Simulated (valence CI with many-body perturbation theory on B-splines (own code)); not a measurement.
# E1 transitions of Cf LXVII

Computed by valence CI with perturbative core correlation (CI+MBPT): four valence electrons over a frozen Dirac-Fock core [Ar] 3d10, a basis of 11 s, 11 p, 10 d, 8 f, 5 g, 2 h functions for each j, with the one-electron correlation potential Σ1 (screened to all orders), the two-electron term Σ2, the three-electron term Σ3, Breit, model QED; selected single and double excitations, second order for the rest, scaled by the run's own slope (own B-spline code, finite nucleus).

No measured spectrum was set against this ion. As an estimate, large intervals hold to a few tenths of a per cent, small ones and those within an open d or f shell to about a per cent. Among the levels kept, up to 570 cm⁻¹ of a level comes from second order outside the variational space, and about a tenth of that is noise between levels of different J, which matters for small intervals.

Lines 201 to 250 of 546 in falling wavelength, among levels below 129.18 Ry, chosen from the strongest by gf and those to the six lowest levels. Wavelengths and rates use the calculated energies. Electric multipoles are in the length gauge with retardation, E1 and E2 with the static RPA response of the core. Weak lines are less certain than strong ones. Lines between different terms over intervals too small for the method are left out, as are lines whose strength nearly cancels. Where a level lies close to another of its J and parity, the split of strength between their lines is uncertain. The highest levels of a list are the least certain.

Levels are named by their leading jj configuration (3d3/2^4 stands for four electrons in 3d with j = 3/2), which in mixed levels can hold well under half, so a name can repeat and another be missing. Letters in brackets count levels of one name in rising energy.

```
λ vac (nm)                           Upper                           Lower   A (s⁻¹)  S (a.u.)
     3.626  (4s 4p1/2 4p3/2 4d5/2) J=4 [b]          (4s 4p1/2 4p3/2^2) J=3  6.53e+11  1.38e-01
     3.625  (4s 4p1/2 4p3/2 4d5/2) J=2 [c]      (4s 4p1/2 4p3/2^2) J=2 [b]  2.13e+11  2.51e-02
     3.623      (4s 4p1/2 4d5/2^2) J=3 [a]  (4s 4p1/2 4p3/2 4d5/2) J=2 [b]  2.28e+11  3.74e-02
     3.622  (4s 4p1/2 4p3/2 4d5/2) J=2 [b]          (4s 4p1/2 4p3/2^2) J=3  1.99e+11  2.34e-02
     3.621  (4s 4p1/2 4p3/2 4f5/2) J=1 [c]  (4s 4p1/2 4p3/2 4d3/2) J=0 [b]  5.59e+11  3.93e-02
     3.620      (4s 4p1/2 4d5/2^2) J=3 [a]  (4s 4p1/2 4p3/2 4d5/2) J=4 [b]  1.30e+11  2.12e-02
     3.618          (4s^2 4d3/2 4d5/2) J=1          (4s^2 4p3/2 4d3/2) J=1  6.24e+11  4.38e-02
     3.618      (4s 4p1/2 4d5/2^2) J=2 [a]  (4s 4p1/2 4p3/2 4d5/2) J=3 [a]  2.33e+11  2.72e-02
     3.617          (4s^2 4d3/2 4d5/2) J=1          (4s^2 4p3/2 4d3/2) J=0  5.05e+11  3.54e-02
     3.615          (4s^2 4p3/2 4d5/2) J=1              (4s^2 4p3/2^2) J=0  1.21e+12  8.50e-02
     3.615          (4s^2 4p1/2 4d5/2) J=2          (4s^2 4p1/2 4p3/2) J=1  1.09e+12  1.27e-01
     3.614  (4s 4p1/2 4d3/2 4d5/2) J=3 [d]  (4s 4p1/2 4p3/2 4d3/2) J=2 [c]  2.27e+11  3.70e-02
     3.610  (4s 4p1/2 4p3/2 4d5/2) J=2 [c]      (4s 4p1/2 4p3/2^2) J=1 [a]  6.79e+11  7.88e-02
     3.610  (4s 4p1/2 4d3/2 4d5/2) J=2 [d]  (4s 4p1/2 4p3/2 4d3/2) J=1 [c]  3.14e+11  3.65e-02
     3.608  (4s 4p1/2 4p3/2 4d5/2) J=3 [d]      (4s 4p1/2 4p3/2^2) J=2 [b]  1.65e+12  2.68e-01
     3.607      (4s 4p1/2 4d5/2^2) J=2 [b]              (4s^2 4d3/2^2) J=2  2.11e+11  2.44e-02
     3.604  (4s 4p1/2 4p3/2 4d5/2) J=2 [d]      (4s 4p1/2 4p3/2^2) J=1 [b]  1.32e+12  1.53e-01
     3.604       (4p1/2^2 4p3/2 4d5/2) J=3           (4p1/2^2 4p3/2^2) J=2  1.63e+12  2.63e-01
     3.599  (4s 4p1/2 4d3/2 4d5/2) J=1 [a]  (4s 4p1/2 4p3/2 4d3/2) J=0 [a]  5.00e+11  3.45e-02
     3.599  (4s 4p1/2 4d3/2 4d5/2) J=1 [a]  (4s 4p1/2 4p3/2 4d3/2) J=1 [a]  5.86e+11  4.04e-02
     3.597  (4s 4p1/2 4p3/2 4d5/2) J=1 [b]          (4s 4p1/2 4p3/2^2) J=0  6.76e+11  4.66e-02
     3.589  (4s 4p1/2 4p3/2 4f5/2) J=1 [b]  (4s 4p1/2 4p3/2 4d3/2) J=1 [c]  3.05e+11  2.09e-02
     3.588  (4s 4p1/2 4p3/2 4f7/2) J=4 [a]  (4s 4p1/2 4p3/2 4d3/2) J=3 [c]  1.01e+11  2.08e-02
     3.587  (4s 4p1/2 4p3/2 4d5/2) J=3 [a]      (4s 4p1/2 4p3/2^2) J=2 [a]  1.11e+12  1.77e-01
     3.585      (4s 4p1/2 4d5/2^2) J=3 [b]  (4s 4p1/2 4p3/2 4d5/2) J=3 [c]  3.65e+11  5.81e-02
     3.580  (4s 4p1/2 4p3/2 4f5/2) J=3 [b]  (4s 4p1/2 4p3/2 4d3/2) J=2 [c]  6.71e+11  1.06e-01
     3.580      (4s 4p1/2 4d5/2^2) J=3 [a]  (4s 4p1/2 4p3/2 4d5/2) J=3 [b]  6.67e+11  1.06e-01
     3.579  (4s 4p1/2 4p3/2 4d5/2) J=2 [d]      (4s 4p1/2 4p3/2^2) J=2 [b]  2.32e+11  2.63e-02
     3.575  (4s 4p1/2 4d3/2 4d5/2) J=2 [d]  (4s 4p1/2 4p3/2 4d3/2) J=1 [b]  4.48e+11  5.06e-02
     3.572  (4s 4p1/2 4p3/2 4f5/2) J=1 [b]  (4s 4p1/2 4p3/2 4d3/2) J=2 [c]  3.06e+11  2.06e-02
     3.569  (4s 4p1/2 4p3/2 4f7/2) J=2 [a]  (4s 4p1/2 4p3/2 4d3/2) J=1 [d]  1.90e+11  2.13e-02
     3.568          (4s^2 4d3/2 4f5/2) J=2  (4s 4p1/2 4p3/2 4d5/2) J=2 [b]  1.70e+11  1.91e-02
     3.565          (4s^2 4d3/2 4f5/2) J=1              (4s^2 4d3/2^2) J=0  5.64e+11  3.78e-02
     3.564  (4s 4p1/2 4p3/2 4d5/2) J=2 [d]      (4s 4p1/2 4p3/2^2) J=1 [a]  4.97e+11  5.55e-02
     3.563          (4s^2 4p3/2 4f5/2) J=3          (4s^2 4p3/2 4d3/2) J=2  1.34e+12  2.10e-01
     3.560  (4s 4p1/2 4p3/2 4f7/2) J=3 [b]  (4s 4p1/2 4p3/2 4d3/2) J=2 [d]  1.43e+11  2.24e-02
     3.559          (4s^2 4p3/2 4f5/2) J=2          (4s^2 4p3/2 4d3/2) J=1  1.00e+12  1.12e-01
     3.556          (4s 4p1/2 4d5/2^2) J=0  (4s 4p1/2 4p3/2 4d5/2) J=1 [a]  8.89e+11  1.97e-02
     3.552  (4s 4p1/2 4p3/2 4f5/2) J=3 [b]  (4s 4p1/2 4p3/2 4d3/2) J=3 [b]  1.25e+11  1.93e-02
     3.548      (4s 4p1/2 4d5/2^2) J=2 [b]  (4s 4p1/2 4p3/2 4d5/2) J=2 [b]  3.63e+11  4.01e-02
     3.546          (4s^2 4p3/2 4f5/2) J=1          (4s^2 4p3/2 4d3/2) J=0  4.35e+11  2.87e-02
     3.540  (4s 4p1/2 4p3/2 4f7/2) J=4 [a]  (4s 4p1/2 4p3/2 4d3/2) J=3 [b]  7.83e+11  1.54e-01
     3.539          (4s^2 4d3/2 4f5/2) J=3              (4s^2 4d3/2^2) J=2  9.22e+11  1.41e-01
     3.535  (4s 4p1/2 4d3/2 4d5/2) J=2 [e]  (4s 4p1/2 4p3/2 4d3/2) J=2 [c]  4.35e+11  4.74e-02
     3.535      (4s 4p1/2 4d5/2^2) J=2 [a]  (4s 4p1/2 4p3/2 4d5/2) J=2 [a]  1.17e+12  1.27e-01
     3.534  (4s 4p1/2 4p3/2 4f5/2) J=3 [d]  (4s 4p1/2 4p3/2 4d3/2) J=2 [d]  1.20e+12  1.83e-01
     3.530  (4s 4p1/2 4p3/2 4d5/2) J=4 [c]          (4s 4p1/2 4p3/2^2) J=3  1.04e+12  2.04e-01
     3.530  (4s 4p1/2 4p3/2 4f5/2) J=4 [b]      (4s 4p1/2 4p3/2 4d3/2) J=4  8.28e+10  1.62e-02
     3.529          (4s^2 4p3/2 4d5/2) J=3              (4s^2 4p3/2^2) J=2  2.18e+12  3.32e-01
     3.525              (4s^2 4d5/2^2) J=2          (4s^2 4p3/2 4d5/2) J=2  1.35e+12  1.46e-01
```

Timing: the run behind this took 4.4 min (wall time) on one thread of Arm Neoverse N1. The host was shared, so the time is rough.
